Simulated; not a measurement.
## Which method gave which barrier?

Saddle point of C6H17NZn, closed shell (C₄H₁₀Zn ([CH3][CH2][Zn][CH2][CH3]) + C₂H₇N (CNC) → C₄H₁₁NZn ([CH3][CH2][Zn][N]([CH3])[CH3]) + C₂H₆ (CC); bonds formed: C2–H6; dative contacts that become bonds: Zn1–N7; bonds broken: Zn1–C2, H6–N7), PBE0-D4/def2-TZVP structure:

```json
{"atom": "Zn1", "x (Å)": "-0.2017", "y (Å)": "-0.3090", "z (Å)": "0.6616"}
{"atom": "C2", "x (Å)": "0.2917", "y (Å)": "1.5180", "z (Å)": "-0.6432"}
{"atom": "C3", "x (Å)": "-0.7400", "y (Å)": "1.6292", "z (Å)": "-1.7628"}
{"atom": "C4", "x (Å)": "-1.6658", "y (Å)": "-0.4242", "z (Å)": "1.9627"}
{"atom": "C5", "x (Å)": "-2.3730", "y (Å)": "0.9027", "z (Å)": "2.2250"}
{"atom": "H6", "x (Å)": "0.9476", "y (Å)": "0.2320", "z (Å)": "-0.7088"}
{"atom": "N7", "x (Å)": "1.3109", "y (Å)": "-1.0057", "z (Å)": "-0.4749"}
{"atom": "C8", "x (Å)": "2.6193", "y (Å)": "-1.1049", "z (Å)": "0.1247"}
{"atom": "C9", "x (Å)": "1.0694", "y (Å)": "-2.0181", "z (Å)": "-1.4746"}
{"atom": "H10", "x (Å)": "1.2242", "y (Å)": "2.0203", "z (Å)": "-0.9296"}
{"atom": "H11", "x (Å)": "-0.0472", "y (Å)": "2.0863", "z (Å)": "0.2366"}
{"atom": "H12", "x (Å)": "-0.4173", "y (Å)": "1.0824", "z (Å)": "-2.6540"}
{"atom": "H13", "x (Å)": "-1.7080", "y (Å)": "1.2065", "z (Å)": "-1.4700"}
{"atom": "H14", "x (Å)": "-0.9318", "y (Å)": "2.6621", "z (Å)": "-2.0738"}
{"atom": "H15", "x (Å)": "-2.3797", "y (Å)": "-1.1696", "z (Å)": "1.5967"}
{"atom": "H16", "x (Å)": "-1.2651", "y (Å)": "-0.8345", "z (Å)": "2.8958"}
{"atom": "H17", "x (Å)": "-3.1921", "y (Å)": "0.7962", "z (Å)": "2.9454"}
{"atom": "H18", "x (Å)": "-2.8025", "y (Å)": "1.3243", "z (Å)": "1.3120"}
{"atom": "H19", "x (Å)": "-1.6899", "y (Å)": "1.6554", "z (Å)": "2.6281"}
{"atom": "H20", "x (Å)": "2.8015", "y (Å)": "-0.2375", "z (Å)": "0.7689"}
{"atom": "H21", "x (Å)": "2.7380", "y (Å)": "-2.0072", "z (Å)": "0.7408"}
{"atom": "H22", "x (Å)": "3.4101", "y (Å)": "-1.1225", "z (Å)": "-0.6389"}
{"atom": "H23", "x (Å)": "0.1131", "y (Å)": "-1.8365", "z (Å)": "-1.9741"}
{"atom": "H24", "x (Å)": "1.8539", "y (Å)": "-2.0147", "z (Å)": "-2.2449"}
{"atom": "H25", "x (Å)": "1.0344", "y (Å)": "-3.0309", "z (Å)": "-1.0483"}
```

Program: an electronic-structure code. Basis: def2-TZVPP, with def2-QZVPP for the basis limit. Cores are frozen in the correlated methods. The 3s and 3p shells of Cu and Zn are frozen; filled d shells are correlated. Extrapolation: Hartree–Fock as exp(−7.88 √X), correlation as X^−2.97. Four methods, as single points on the PBE0-D4 structures, gave these electronic barriers from the start structure: 1.324, 1.409, 1.700, 1.996 eV.

(1) The methods were, in alphabetical order, BHLYP-D4, HF, PBE-D4, r2SCAN-D4. Which gave which? (Judge from chemistry; the calculation decides.)

No T1 diagnostic of these runs exceeds 0.013.

Answers

(1) Computed: PBE-D4 1.324; r2SCAN-D4 1.409; BHLYP-D4 1.700; HF 1.996 eV. For comparison, CCSD(T) at an estimated basis limit (MP2 extrapolated from triple and quadruple zeta, plus CCSD(T) − MP2 in triple zeta) gives 1.583 eV.

The step is the kind of exchange with an N–H group that builds nitride films in atomic layer and chemical vapour deposition.

Labels in which every atom is bracketed show which atoms are joined, not bond orders.

For scale, one of the runs: CCSD(T)/def2-TZVPP, 519 basis functions, launched by `dft run in.yaml --threads 11 --pin off --events-out ev --progress --plain --max-ram 174080MiB --backend cuda --devices 0, --max-vram 75GiB`. The run took 34 s on 11 CPU threads of an AMD EPYC 7R13 and one NVIDIA H100 (shared host), with 1.5 GiB of host memory at its peak.
